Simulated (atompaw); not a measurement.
**Pseudopotential generation for radium (Ra): PAW (atompaw), LDA (PW92), scalar-relativistic.**

radium (Ra), PAW, made with atompaw 4.2.0.5 (LDA (PW92), scalar-relativistic). Core [Rn], reference 6d0 7s1 7p0 (charge +1). Waves: 7s (bound): rc 3.00 bohr; 7s channel at 4.75 Ry: rc 3.00 bohr; 7p (bound, empty): rc 3.00 bohr; 7p channel at 2.1 Ry: rc 3.00 bohr; 6d (bound, empty): rc 3.00 bohr; 6d channel at 2.5 Ry: rc 3.00 bohr. Local part: troulliermartins scheme with l = 3 at 0 Ry, radius 2.05 bohr. Core correction: smooth core density matched at 2.40 bohr. Augmentation charge: sinc compensation charge, radius 2.45 bohr; PAW radius 3.00 bohr; waves and projectors: custom polynom2 7 10 vanderbiltortho.

All-electron outer shells of the reference configuration (LDA (PW92), scalar-relativistic, ld1.x):

```tsv
shell	level (eV)	outermost node (bohr)	outermost maximum (bohr)
6p	-22.37	0.98	1.82
7s	-7.96	1.98	3.80
6d	-6.33	1.22	2.85
7p	-4.78	2.50	5.00
```

**Question.** Estimate the cutoffs (Ry, on a coarse ladder) from which the occupation-weighted sum of valence levels, in a spherical-Bessel basis at the reference potential, stays within 10 and 1 mRy of its value at 400 Ry.

**Answer.** 6 Ry and 8 Ry.

**Question.** What does a ghost test show?

**Answer.** Ghost states, extra bound levels that the all-electron valence spectrum of the same l lacks: s at -302.1 eV, p at -33.7 eV, p at -13.6 eV, s at -9.1 eV. A true bound ghost makes a file unfit for plane-wave use.

**Question.** Is the overlap operator S = 1 + Σ q|β⟩⟨β| positive definite (Bessel basis up to 400 Ry)?

**Answer.** Yes: its lowest eigenvalue is 0.14 (s channel).

Cost: the atompaw run behind this took 7.1 s (wall time) on one thread (processor not recorded).
